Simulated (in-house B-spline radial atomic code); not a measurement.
Spin-orbit splittings of orbital energies (j = l + 1/2 less j = l - 1/2) and ratios of mean radii (lower j over upper j) along the 14-electron series, configuration [Ne] 3s2 3p2. Computed with an all-electron radial atomic-structure program (B-spline basis): Dirac-Hartree-Fock, average of the configuration, finite nuclei.

For ions that NIST doesn't list, the configuration is carried over from the isoelectronic series.

```
   ion    Z  splitting of 3p (eV)  radius ratio of 3p  splitting of 2p (eV)  radius ratio of 2p
 Pu80+   94                1184.4             0.89161               4369.74             0.81204
 Am81+   95               1250.41             0.88862               4608.13             0.80712
 Cm82+   96               1319.76             0.88557               4858.41              0.8021
 Bk83+   97               1392.53             0.88244               5120.91             0.79697
 Cf84+   98               1468.93             0.87924               5396.34             0.79173
 Es85+   99               1549.14             0.87597               5685.43             0.78639
 Fm86+  100               1633.35             0.87261                5988.8             0.78092
 Md87+  101               1721.81             0.86917               6307.31             0.77534
 No88+  102                1814.7             0.86565               6641.73             0.76964
 Lr89+  103               1912.22             0.86204               6992.74             0.76381
 Rf90+  104               2014.72             0.85834               7361.56             0.75785
 Db91+  105               2122.41             0.85454               7749.02             0.75176
 Sg92+  106               2235.58             0.85065               8156.17             0.74553
 Bh93+  107               2354.54             0.84666               8584.14             0.73915
 Hs94+  108               2479.64             0.84255               9034.23             0.73263
 Mt95+  109               2611.06             0.83835               9507.16             0.72596
 Ds96+  110               2749.34             0.83403               10004.9             0.71914
 Rg97+  111               2894.95             0.82959               10529.1             0.71215
 Cn98+  112               3048.16             0.82504                 11081             0.70499
Fl100+  114               3379.46             0.81553               12275.3             0.69015
Mc101+  115               3558.68             0.81058                 12922             0.68244
Lv102+  116               3747.52             0.80548               13604.1             0.67456
Ts103+  117               3946.82             0.80024               14324.7             0.66646
Og104+  118               4157.18             0.79483               15086.1             0.65816
```

(1) With what power of Z does the column «splitting of 2p (eV)» change over this range?

Results:

(1) A fit of the logarithm of its size against log Z from Z = 94 to 118 has slope 5.44. An unscreened hydrogenic electron would give 4 at low Z; screening and relativity both raise the apparent power.

Cost: 24 timed runs behind this needed 0.29 to 0.83 s of wall time each (median 0.43 s), on one thread (processor not recorded).
